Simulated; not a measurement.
`N[Si](F)(Cl)Br` + `CN(C)[Si]F` → `F[Si](F)(Cl)Br` + `CN(C)[Si]N`  (redistribution)

Isolated molecules relaxed with PBE0-D4/def2-TZVP; ΔE leaves out vibrations. CCSD(T)/CBS is the MP2 limit (def2-TZVPP, def2-QZVPP) plus CCSD(T) − MP2 in def2-TZVPP, frozen cores. For Br outer-core shells are correlated without core-valence functions, which leaves a few kJ/mol of doubt a bond. Scalar relativity is left out up to krypton. Each species was taken in one conformer, which may not be the lowest.

| species | CCSD(T)/CBS(def2) energy (Eh) |
| --- | --- |
| `N[Si](F)(Cl)Br` | -3478.08790 |
| `CN(C)[Si]F` | -523.34250 |
| `F[Si](F)(Cl)Br` | -3522.00110 |
| `CN(C)[Si]N` | -479.42289 |

Problem. Work out ΔE.

Solution. ΔE = (-3522.00110) + (-479.42289) − (-3478.08790) − (-523.34250) = 0.00641 Eh = +0.17 eV.

Largest T1 diagnostic among the species: 0.013.

Leaving LDA and LC-ωPBE aside and taking each functional with its dispersion term where it has one, the values, not all of them listed here, spread over 0.07 eV, from B97M-V to ωB97M-V. In def2-TZVPP, CCSD(T) changes the Hartree–Fock value by −0.05 eV (the triples alone add −0.01 eV) and MP2 changes it by −0.05 eV.

Wall times of runs on species here (5 to 13 atoms): LC-wPBE/def2-TZVPP single point (2 runs), 1.3 to 3.3 s each; CCSD(T)/def2-TZVPP single point (4 runs), 32 s to 4.5 min each. They ran on 4 threads of AMD EPYC 9R45 or Arm Neoverse V1 (where recorded). Some hosts were shared with other jobs. The program was a development build.
